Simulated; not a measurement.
Consider the redistribution: `C[Se][BH][GeH3]` + `BOC[SiH3]` → `BO[CH2][GeH3]` + `C[Se]B[SiH3]`.

Program: an electronic-structure code. Geometries: PBE0-D4/def2-TZVP. ΔE: electronic, gas phase. CBS: MP2 limit from def2 TZ/QZ plus the TZ coupled-cluster correction, frozen cores. For Ge, Se outer-core shells are correlated without core-valence functions, which leaves a few kJ/mol of doubt a bond. Scalar relativity is left out up to krypton. One conformer a species, not always the lowest.

| level | ΔE (kJ/mol) |
| --- | --- |
| HF/def2-TZVPP | 15.2 |
| SCS-MP2/def2-QZVPP | 17.5 |

Question: What does CCSD(T)/CBS give? (An estimate is asked.)

Answer: The calculation gave: +18.0 kJ/mol. The listed levels differ from it by -2.8, -0.5 kJ/mol.

Largest T1 diagnostic among the species: 0.014.

The D4 term adds +3.3 kJ/mol with B3LYP and +1.8 kJ/mol with PBE0; it sums over pairs of atoms, weighted by their polarisabilities, and B3LYP, whose exchange is more repulsive, gets the larger term.

CCSD(T)/CBS has its own doubt, a few kJ/mol and more with outer-core shells, so smaller differences from it don't rank the levels.

B3LYP here is the variant with VWN-RPA as its local correlation; programs differ in this.

Wall times of runs on species here (11 atoms): PBE0-D4/def2-TZVPP single point (4 runs), 3.4 to 5.5 s each; CCSD(T)/def2-TZVPP single point (4 runs), 2.9 to 7.7 min each. They ran on 2 to 4 threads of AMD EPYC 7R43 or Arm Neoverse V1. The hosts were shared, so the times are rough. The program was a development build.
